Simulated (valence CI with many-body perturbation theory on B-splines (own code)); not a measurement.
# Valence orbitals of Db⁸⁴⁺

Calculated by relativistic CI+MBPT: three valence electrons over a frozen Dirac-Fock core [Ar], radial functions for each j: 9 s, 9 p, 10 d, 8 f, 5 g, 3 h, 1 i, with the one-electron correlation potential Σ1 (screened to all orders), the two-electron term Σ2, the three-electron term Σ3, Breit, model QED; selected single and double excitations, second order for the rest (own B-spline code, finite nucleus).

The last digits are not significant, and no measured levels were compared; by estimate large intervals hold to a few tenths of a per cent, small ones and those within an open d or f shell to about a per cent. The list stops below the first excitations out of the core. Only levels of the ground parity were solved; by the run's estimate the other parity begins above the list, which can be wrong where configurations are misplaced.

These are the spectroscopic orbitals of the CI (the correlating ones are not listed), shaped by the core and the other valence electrons. h is the expectation value of the core's Dirac-Fock operator, without the valence repulsion; Σ1 is computed up to l = 3 at one energy for each symmetry, that of its lowest orbital but kept below the first core excitation, so for empty shells it is not the orbital's own correlation shift; Breit and QED include the response of the core.

| Orbital | h (hartree) | Σ1 (cm⁻¹) | Breit (cm⁻¹) | QED (cm⁻¹) | ⟨r⟩ (bohr) |
| --- | --- | --- | --- | --- | --- |
| 4s1/2 | -297.08 | -10564 | 72677 | 56703 | 0.2219 |
| 5s1/2 | -181.68 | -3948 | 33948 | 27472 | 0.3633 |
| 6s1/2 | -122.43 | -1964 | 18267 | 15252 | 0.5402 |
| 4p1/2 | -291.43 | -12704 | 115485 | 11694 | 0.2151 |
| 5p1/2 | -178.9 | -4653 | 55158 | 5720 | 0.3579 |
| 6p1/2 | -120.86 | -2321 | 29447 | 3192 | 0.5363 |
| 4p3/2 | -262.34 | -10187 | 50909 | 12503 | 0.2409 |
| 5p3/2 | -164.65 | -4025 | 25341 | 6313 | 0.3902 |
| 6p3/2 | -112.85 | -2060 | 16818 | 3596 | 0.5753 |
| 3d3/2 | -467.16 | -24781 | 121442 | -5279 | 0.1059 |
| 4d3/2 | -255.29 | -12826 | 47725 | -1100 | 0.2237 |
| 5d3/2 | -161.24 | -5054 | 23644 | -398 | 0.3757 |
| 3d5/2 | -452.59 | -18078 | 65836 | 1612 | 0.1111 |
| 4d5/2 | -249.48 | -11084 | 26146 | 1410 | 0.2301 |
| 5d5/2 | -158.3 | -4237 | 12923 | 839 | 0.3836 |
| 4f5/2 | -243.6 | -31049 | 9942 | -1882 | 0.2005 |
| 5f5/2 | -155.57 | -11711 | 4381 | -883 | 0.3559 |
| 4f7/2 | -241.32 | -20527 | 2735 | -483 | 0.2037 |
| 5f7/2 | -154.36 | -7896 | 1489 | -173 | 0.3597 |
| 5g7/2 | -152.81 |  | 1002 | -330 | 0.3176 |
| 5g9/2 | -152.19 |  | 96.9 | 41.1 | 0.3198 |

Among the shells of the start configuration 3d3, Σ1 is largest in size for 3d3/2, where it is 0.024 % of h.

Lowest root of each symmetry, sizes in configuration state functions:

```csv
J,Parity,Roots,Reference,Variational,Second order,Change by selected CI (cm⁻¹),Change by second order (cm⁻¹)
1/2,even,1,43,2901,1315,-8200,-1
3/2,even,2,71,4991,2571,-8764,-1
5/2,even,2,79,6088,3349,-6339,-2
7/2,even,1,66,5952,3723,-7357,-3
9/2,even,1,49,5281,3378,-6955,-2
```

Timing: the run behind this took 31 s (wall time) on one thread of Intel Xeon Platinum 8488C (Sapphire Rapids). The host was shared with other jobs, which can slow a run.
